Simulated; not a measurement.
Reactions of C2H5ClZn, SMILES `C[CH2][Zn][Cl]`.

Calculated with an electronic-structure code (gas phase, PBE0-D4/def2-TZVP geometries, no zero-point term in ΔE). CBS: MP2 limit from def2 TZ/QZ plus the TZ coupled-cluster correction, frozen cores. This one scheme is used for every species. Scalar relativity is left out up to krypton. One conformer a species, not always the lowest.

Order these by ΔE at CCSD(T)/CBS, lowest first. (Estimate.)
A. `C[CH2][Zn][Cl]` + NH₃ → `C[CH2][Zn][NH2]` + HCl
B. `C[CH2][Zn][Cl]` + `CNC` → `C[N](C)[Zn][Cl]` + `CC`
C. `C[CH2][Zn][Cl]` + `CCO` → `CC[O][Zn][Cl]` + `CC`
D. `C[CH2][Zn][Cl]` + `CC(=O)N(C)C` → `C[N](C)[Zn][Cl]` + `CCC(C)=O`
E. `C[CH2][Zn][Cl]` + H–F → `[F][Zn][Cl]` + `CC`
F. `C[CH2][Zn][Cl]` + CH₄ → `C[CH2][Zn][CH3]` + HCl

E (-19.9 kcal/mol), C (-11.7 kcal/mol), B (-5.6 kcal/mol), D (+7.8 kcal/mol), A (+31.5 kcal/mol), F (+41.3 kcal/mol).

Largest T1 diagnostic: 0.016, for `[F][Zn][Cl]`.

Wall times of runs on species here: PBE0-D4/def2-TZVP vibrational analysis (15 runs), 1.2 s to 5.4 min each. They ran on 2 to 8 threads of various AMD EPYC, Arm Neoverse and Intel Xeon processors (where recorded), plus one NVIDIA H100 GPU for 2 of the runs. Some shared hosts and GPUs; development build.
